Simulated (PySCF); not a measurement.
Isomers of C5H14Si2, mass 130.063 u with the commonest isotopes. Method used: PBE0/pcSseg-1 in PySCF (dipole) on a GFN2-xTB geometry, gas phase. One conformer each, none proved a minimum here; rigid rotors.

**Question.** Order these by rotational constant B, smallest first.
A. `C[Si](C)(C(=C)[SiH3])C`
B. `[CH3:1][SiH2:2][C@@H:3]1[CH2:4][SiH2:5][C@@H:6]1[CH3:7]` with C1–Si2–C3–C4 -175°, Si2–C3–C4–Si5 -147°, C3–C4–Si5–C6 14°, C4–Si5–C6–C7 103°, Si2–C3–C6–Si5 143°
C. `[CH2:1]=[C:2]([CH3:3])[Si:4]([CH3:5])([CH3:6])[SiH3:7]` with C1–C2–Si4–C5 -141°

**Answer.** B (1054 MHz), A (1173 MHz), C (1210 MHz).

**Question.** Order these by radius of gyration √(Σ m r²/M), largest first.
A. `[CH3:1][SiH2:2][C@@H:3]1[CH2:4][SiH2:5][C@@H:6]1[CH3:7]` with C1–Si2–C3–C4 -175°, Si2–C3–C4–Si5 -147°, C3–C4–Si5–C6 14°, C4–Si5–C6–C7 103°, Si2–C3–C6–Si5 143°
B. `C=C([SiH3])[Si](C)(C)C`
C. `[CH3:1][CH2:2][CH2:3]/[C:4]([SiH3:5])=[CH:6]\[SiH3:7]` with C1–C2–C3–C4 -64°, C2–C3–C4–Si5 -63°

**Answer.** C (2.242 Å), A (2.143 Å), B (2.114 Å).

**Question.** Order these by dipole moment, smallest first.
A. `[CH2:1]=[C:2]([CH3:3])[Si:4]([CH3:5])([CH3:6])[SiH3:7]` with C1–C2–Si4–C5 -141°
B. `[CH3:1][SiH2:2][C@@H:3]1[CH2:4][SiH2:5][C@@H:6]1[CH3:7]` with C1–Si2–C3–C4 -175°, Si2–C3–C4–Si5 -147°, C3–C4–Si5–C6 14°, C4–Si5–C6–C7 103°, Si2–C3–C6–Si5 143°
C. `C=C([SiH3])[Si](C)(C)C`

**Answer.** B (0.62 D), C (0.75 D), A (0.92 D).

| SMILES | point group | Ia (u·Å²) | Ib (u·Å²) | Ic (u·Å²) | κ | μa (D) | μb (D) | μc (D) |
| --- | --- | --- | --- | --- | --- | --- | --- | --- |
| C=C([SiH3])[Si](C)(C)C | Cs | 235.46 | 430.86 | 495.98 | -0.73 | 0.62 | 0.42 | 0.00 |
| C[SiH2][C@@H]1C[SiH2][C@@H]1C | C1 | 156.32 | 479.55 | 558.39 | -0.87 | 0.13 | 0.39 | 0.45 |
| CCC/C([SiH3])=C\[SiH3] | C1 | 275.36 | 423.72 | 608.36 | -0.28 | 0.40 | 0.49 | 0.18 |
| C=C(C)[Si](C)(C)[SiH3] | C1 | 284.57 | 417.53 | 446.84 | -0.75 | 0.61 | 0.56 | 0.41 |

Time and hardware: 4 timed runs behind this (PBE0/pcSseg-1 NMR shielding; inputs of 21 atoms) needed 57 to 71 s of wall time each, on one thread of Arm Neoverse N1. The hosts were shared with other jobs.
